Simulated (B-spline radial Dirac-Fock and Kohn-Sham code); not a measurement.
# Mg⁷⁺: photoemission with 286 eV photons

System: the Mg⁷⁺ ion, configuration [He] 2s2 2p1.

Model: a relativistic central-field model (Hartree-Slater potential of the initial state, Latter tail, multipole expansion of the photon field, Dirac-Fock thresholds). Program: a radial atomic solver. The asymmetry parameter β is from the dipole term alone. Kinetic energies are from the vacuum level. Open shells are spread statistically over j, without multiplet splitting.

The last column is dσ/dΩ = σ/(4π) · [1 + β P₂(cos θ)] at θ = 90° from the polarisation vector of linearly polarised light.

```
subshell  electrons  binding (eV)  kinetic (eV)  σ (kb)     β  dσ/dΩ (kb/sr)
      2s          2         284.2          1.77       ?     ?              ?
   2p1/2       0.33         266.2         19.85    76.6  1.48           1.59
   2p3/2       0.67         265.7         20.30     152  1.48           3.15
```

Q: What are σ and β for 2s?

A: σ = 340 kb, the largest of all subshells and 60 % of the total, and β = 2.00, which gives dσ/dΩ = 0.000293 kb/sr.

Run: 2.1 s of CPU time on 1 thread of Neoverse-V1 (shared host), peak memory 0.28 GiB.

Values without a named source are computed, but for edge energies of neutral atoms, which are taken from tables.
